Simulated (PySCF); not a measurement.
H2O4V (charge -1 and singlet state).
Geometry (PBE0-D3(BJ)/def2-TZVP, Å), atoms numbered from 1 in this order:
```
atom  x, y, z in Å
O1    -0.7615   -1.0610    1.2897
V2    -0.3246   -0.1648    0.0252
O3    -1.4891   -0.0521   -1.0820
O4     0.0932    1.5421    0.5948
O5     1.1781   -0.9309   -0.7306
H6    -0.2328    2.1716   -0.0518
H7     1.5699   -1.5339   -0.0954
```

Level: wB97X-D/pcSseg-2 in PySCF, non-relativistic, on one gas-phase PBE0-D3(BJ)/def2-TZVP geometry that isn't relaxed in the solvent. The solvent is an IEF-PCM continuum (van der Waals radii × 1.2). Specific hydrogen bonds and non-electrostatic terms are outside this model.

Gas phase at wB97X-D/pcSseg-2: HOMO -4.66 eV, LUMO 5.60 eV.

What does the continuum do to the energy and the frontier levels at wB97X-D/pcSseg-2 in chloroform?

```
   solvent      ε  E(solvent) − E(gas) (kcal/mol)  polarisation term (kcal/mol)  distortion of the solute (kcal/mol)  HOMO (eV)  LUMO (eV)
chloroform  4.711                          -48.99                        -49.83                                 0.84      -8.52       1.83
```

Polarisation term: ½ Σ q·V over the induced surface charges. Distortion: the rise of the solute's own energy as its density leaves the gas-phase optimum.

Which radius a makes Born's formula ΔE = −(q²/2a)(1 − 1/ε) give the value in chloroform?

a = q²(1 − 1/ε)/(2|ΔE|) = 2.67 Å, with q = -1 e and |ΔE| = 0.0781 Eh; the farthest nucleus lies 2.19 Å from the centroid of the nuclei. The formula assumes a point charge at the centre of a sphere.

The pairwise dispersion term of wB97X-D wasn't added to the energies; at a given geometry it leaves orbitals and properties as they are.

Time and hardware: of two timed runs behind this (wB97X-D/pcSseg-2 NMR shielding; inputs of 7 atoms), the shorter took 60 s of wall time and the longer 64 s, on one thread of Arm Neoverse N1. The hosts were shared, so the times are rough.
